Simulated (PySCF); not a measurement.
Dipole moment and polarisability across levels of theory

Species: CH7B2P.
Structure used (PBE0-D3(BJ)/def2-SVP), in Å, numbered top down from 1:
```
atom  x, y, z in Å
B1    -1.594    0.559   -0.499
C2    -0.641   -0.329    0.350
B3     0.678   -0.428   -0.490
P4     2.228    0.558   -0.087
H5    -1.868    1.686   -0.155
H6    -2.044    0.145   -1.542
H7    -0.491    0.016    1.382
H8    -1.045   -1.360    0.312
H9     0.679   -1.010   -1.552
H10    3.275   -0.330   -0.451
H11    2.329    0.471    1.328
```

PySCF, dipoles from the SCF density, polarisabilities from static response with core orbitals frozen. The structure is a single PBE0-D3(BJ)/def2-SVP conformer in the gas phase; no vibrational or solvent corrections.

Q: Compare the levels for these properties.

A: 

```csv
level,μ (D),α (Å³),anisotropy (Å³)
LDA/def2-SVPD,1.513,11.52,5.31
PBE/def2-SVPD,1.456,11.27,5.10
B3LYP/def2-SVPD,1.370,10.81,4.35
PBE0/def2-SVPD,1.422,10.72,4.31
BHandHLYP/def2-SVPD,1.366,10.30,3.64
CAM-B3LYP/def2-SVPD,1.386,10.54,3.87
wB97X-D/def2-SVPD,1.422,10.52,3.82
LC-wPBE/def2-SVPD,1.464,10.22,3.56
HF/def2-SVPD,1.459,9.79,2.86
PBE0/6-31G*,1.629,8.97,4.47
PBE0/6-31+G*,1.576,9.98,4.32
PBE0/def2-SVP,1.536,9.29,4.43
PBE0/aug-cc-pVDZ,1.432,10.93,4.33
PBE0/def2-TZVP,1.431,10.35,4.37
PBE0/def2-TZVPD,1.403,10.89,4.33
```

The anisotropy is √(½[(α1 − α2)² + (α2 − α3)² + (α3 − α1)²]). The dipole runs from 1.37 D (BHandHLYP/def2-SVPD) to 1.63 D (PBE0/6-31G*). No reference polarisability is at hand; against PBE0 in the largest diffuse basis at hand (def2-TZVPD) the other PBE0 rows deviate by 6-31G* -18%, 6-31+G* -8%, def2-SVP -15%, def2-SVPD -2%, aug-cc-pVDZ 0%, def2-TZVP -5%. In one basis (def2-SVPD) the functionals order the polarisability from HF (lowest) to LDA (highest), a spread of 18%. With PBE0 the polarisability is 9.54 Å³ without diffuse functions (mean of 6-31G*, def2-SVP and def2-TZVP) and 10.63 Å³ with them (mean of 6-31+G*, def2-SVPD, aug-cc-pVDZ and def2-TZVPD).

Time and hardware: 15 timed runs behind this (inputs of 11 atoms) needed 4.8 to 47 s of wall time each (median 26 s), on one thread of Arm Neoverse V1 or Arm Neoverse V2. For example: TDDFT PBE0/6-31G*, 4.8 s; TDDFT PBE0/6-31+G*, 6.4 s; TDDFT PBE0/def2-TZVPD, 21 s; TDDFT LC-wPBE/def2-SVPD, 28 s; TDDFT PBE0/def2-SVPD, 33 s; TDDFT LDA/def2-SVPD, 47 s. Each time covers all that its run computed. The hosts were shared, so the times are rough.
